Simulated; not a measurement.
System: C5H9O, charge 0, multiplicity 2. It need not be the lowest isomer of its formula. 
Structure (B3LYP-D3(BJ)/def2-TZVP minimum search):
```
C
H 1 1.0906
H 1 1.0968 2 107.97
C 1 1.4793 2 109.32 3 118.79
H 4 1.0856 1 119.08 2 -170.98
C 4 1.4247 5 117.66 1 177.57
O 6 1.2330 4 123.76 5 -178.33
H 6 1.1045 7 119.96 4 -179.79
C 1 1.5430 2 109.63 3 -117.55
H 9 1.0926 1 108.68 2 -62.09
H 9 1.0938 10 106.63 1 117.83
C 9 1.5250 10 110.00 11 119.19
H 12 1.0912 9 111.09 10 -58.38
H 12 1.0920 13 107.86 9 -121.86
H 12 1.0924 13 107.86 14 -116.11
```
Charge 0, spin multiplicity 2.

Total electronic energies in hartree. Valence correlation only, unless marked. Open shells are spin-unrestricted. Spin-orbit coupling is left out. Non-relativistic. Basis-set limits of correlation are two-point, X^-3; Hartree-Fock from the larger set. [CCSD(T)-MP2]/basis is that difference in the basis named.

The UHF reference is spin-contaminated (<S^2> 0.16 over the pure value in the largest basis). 

```tsv
level	program	energy (Eh)
HF/cc-pVDZ	unnamed code	-269.43222
PBE/def2-TZVPD	unnamed code	-270.87400
PBE0-D4/def2-TZVPD	unnamed code + dftd4	-270.91073
PBE0/def2-QZVPP	unnamed code	-270.91899
CAM-B3LYP-D4/def2-TZVPD	unnamed code + dftd4	-271.09433
MP2/cc-pVTZ	unnamed code	-270.54288
SCS-MP2/6-31G	unnamed code	-269.82768
CCSD(T)/cc-pwCVTZ	unnamed code	-270.66760
RI-MP2/CBS(cc-pVTZ,cc-pVQZ)+[CCSD(T)-MP2]/cc-pVTZ	unnamed code	-270.7898
```

Totals of different functionals don't rank their quality; only differences between species are comparable.
